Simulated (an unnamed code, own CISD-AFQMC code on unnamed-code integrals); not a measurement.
C3H7N, SMILES `[H]/N=C\CC` (C–C–C–N torsion 122°) (charge 0, multiplicity 1).

Cartesian coordinates (Å):
```xyz
11

C     -1.3177    -0.2629     0.1388
C     -0.0178    -0.2521    -0.6574
C      0.9676     0.7309    -0.1074
N      2.1407     0.5125     0.3065
H     -2.0422    -0.9481    -0.3049
H     -1.1426    -0.5751     1.1706
H     -1.7713     0.7311     0.1639
H      0.4343    -1.2486    -0.6778
H     -0.2337     0.0256    -1.6963
H      0.6100     1.7663    -0.0519
H      2.3726    -0.4796     0.2147
```
Charge 0, multiplicity 1.

Frozen-core correlation energies in cc-pVDZ at a geometry from PBE0-D3(BJ)/def2-TZVP, on an HF energy of -172.12312 Ha (<S^2> = 0.00). Wave-function levels are from the unnamed code, the walk from an own CISD-AFQMC code on the unnamed code integrals (time step 0.005/Ha, trial state from CCSD amplitudes, largest double 0.07).

| level | correlation energy (mHa) |
|---|---|
| MP2 | -585.8 |
| CCSD | -634.0 |
| CCSD(T) | -654.2 |

Problem. What correlation energy does phaseless AFQMC give, and where does it lie among these levels?

Solution. -655.7 ± 0.4 mHa (one standard error). AFQMC minus each level: MP2 -69.9 mHa, CCSD -21.7 mHa, CCSD(T) -1.5 mHa.
